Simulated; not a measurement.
The numbers below are computed, except where a source is named.
I4+, 49 electrons, occupied as [Kr] 4d10 5s2 5p1 (the NIST ground configuration).

Level of theory: scalar-relativistic Kohn-Sham, XLYP, spin-polarised, spherical densities, point nucleus; open shells are filled with parallel spins first (spin-orbit coupling, left out, can overturn this in heavy ions) (a radial shooting solver on a logarithmic mesh with Libxc functionals).

Energy parts (hartree):
part                        energy
total                  -7114.01497
kinetic                 7468.04064
electron-nucleus      -17131.04383
Hartree                 2729.90818
exchange-correlation    -180.91997

Orbitals (lengths in bohr, moments of r in powers of bohr):
| orbital | occ. | eigenvalue (hartree) | <r^4> |
|---|---|---|---|
| 1s up | 1 | -1214.161 | 2.640e-06 |
| 1s down | 1 | -1214.159 | 2.640e-06 |
| 2s up | 1 | -189.0080 | 0.0004500 |
| 2s down | 1 | -189.0072 | 0.0004500 |
| 2p up | 3 | -169.8215 | 0.0003253 |
| 2p down | 3 | -169.8201 | 0.0003253 |
| 3s up | 1 | -39.47044 | 0.01933 |
| 3s down | 1 | -39.46890 | 0.01932 |
| 3p up | 3 | -33.25424 | 0.02030 |
| 3p down | 3 | -33.25249 | 0.02030 |
| 3d up | 5 | -23.94303 | 0.01773 |
| 3d down | 5 | -23.94136 | 0.01773 |
| 4s up | 1 | -8.28541 | 0.5601 |
| 4s down | 1 | -8.28160 | 0.5594 |
| 4p up | 3 | -6.33452 | 0.7705 |
| 4p down | 3 | -6.33044 | 0.7678 |
| 4d up | 5 | -3.48685 | 1.599 |
| 4d down | 5 | -3.48036 | 1.577 |
| 5s up | 1 | -2.12989 | 18.30 |
| 5s down | 1 | -2.09543 | 18.40 |
| 5p up | 1 | -1.65979 | 31.25 |
| 5p down | 0 | -1.62467 | 32.11 |
| 6s up | 0 | -0.92231 | 277.1 |
| 6s down | 0 | -0.91281 | 279.3 |
| 4f up | 0 | -0.87249 | 49.05 |
| 4f down | 0 | -0.84922 | 51.33 |

The highest occupied level is 5p up at -45.165 eV. For comparison, the ionisation energy in NIST's Atomic Spectra Database is 51.52 eV (measured). In exact Kohn-Sham theory the highest level is minus the ionisation energy, but local and semilocal functionals leave it too shallow, through self-interaction and a potential that decays too fast; potentials with the right tail come closer. Summed over all electrons, <r^2> = 29.00 bohr^2, which gives a Langevin (diamagnetic) susceptibility term of -23 x 10^-6 cm^3/mol.

Time and hardware: the calculation behind this took 0.25 s of wall time on one thread (processor not recorded).
